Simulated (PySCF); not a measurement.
input.py for Fr²⁺

The script input.py:

```python
from pyscf import gto, scf, mp

mol = gto.M(
    atom='Fr 0 0 0',
    basis='ano-rcc-vdzp',
    charge=2,
    spin=1,
    symmetry=True,
    verbose=3,
)
mf = scf.UHF(mol)
mf = mf.sfx2c1e()
mf.kernel()
mp.MP2(mf, frozen=34).kernel()
mf.dip_moment()
print('orbital energies (hartree):', [e[max(0, n-3):n+3].round(4) for e, n in zip(mf.mo_energy, mol.nelec)])
```

```bash
$ OMP_NUM_THREADS=1 python input.py
```

It prints:

```
converged SCF energy = -24261.8518185213  <S^2> = 0.7501821  2S+1 = 2.0001821
E(UMP2) = -24261.9186293175  E_corr = -0.0668107962601478
E(SCS-UMP2) = -24261.9155215151  E_corr = -0.0637029937858163
Dipole moment(X, Y, Z, Debye): -0.00000, -0.00000,  0.00000
orbital energies (hartree): [array([-1.2161, -1.1604, -1.1604, -0.3203, -0.2574, -0.2574]), array([-1.8395, -1.1318, -1.1318, -0.7647, -0.3161, -0.2434])]
```

In short: E(SCF) = -24261.851819 Eh, E(MP2) − E(SCF) = -0.06681 Eh, ⟨S²⟩ = 0.750.

Hardware: Arm Neoverse V1, 1 thread, shared host. Wall time 24 s, peak memory 0.18 GiB.

No search for the lowest solution was made.
